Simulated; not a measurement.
Reaction (redistribution): `F[SiH](F)[CH2][GeH3]` + `NB(F)Cl` → `F[SiH](F)Cl` + `NB(F)[CH2][GeH3]`

Gas-phase electronic energies from the program, PBE0-D4/def2-TZVP geometries. CBS: MP2 limit from def2 TZ/QZ plus the TZ coupled-cluster correction, frozen cores. DFT in def2-TZVPP. B3LYP here is the variant with VWN-RPA as its local correlation; programs differ in this. For Ge outer-core shells are correlated without core-valence functions, which leaves a few kJ/mol of doubt a bond. Scalar relativity is left out up to krypton. Each species was taken in one conformer, which may not be the lowest.

Question: Is it downhill or uphill in electronic energy at CCSD(T)/CBS, and by how much? (Best estimate.)

Answer: The calculation gave: Downhill: ΔE = -0.20 eV.

Question: What do these levels give: PBE0-D4, B3LYP-D4, B2PLYP, B3LYP, HF/def2-TZVPP, MP2/def2-TZVPP, SCS-MP2/def2-TZVPP, CCSD/def2-TZVPP, CCSD(T)/def2-TZVPP, HF/def2-QZVPP, SCS-MP2/def2-QZVPP, HF/CBS(def2)? (An estimate is asked.)

Answer: the program gave: PBE0-D4 -0.17, B3LYP-D4 -0.18, B2PLYP -0.19, B3LYP -0.19, HF/def2-TZVPP -0.21, MP2/def2-TZVPP -0.18, SCS-MP2/def2-TZVPP -0.18, CCSD/def2-TZVPP -0.18, CCSD(T)/def2-TZVPP -0.18, HF/def2-QZVPP -0.21, SCS-MP2/def2-QZVPP -0.19, HF/CBS(def2) -0.22 eV.

Largest T1 diagnostic among the species: 0.011.

Wall-clock times of runs on species here (5 to 12 atoms): PBE0-D4/def2-TZVPP single point (4 runs), 2.6 to 6.5 s each on 2 to 4 threads; PBE0-D4/def2-TZVP vibrational analysis (2 runs), 52 to 89 s each on 2 threads. They ran on AMD EPYC 7R13 or Arm Neoverse V1 (where recorded). Some hosts were shared, so the times are rough. The program was a development build.
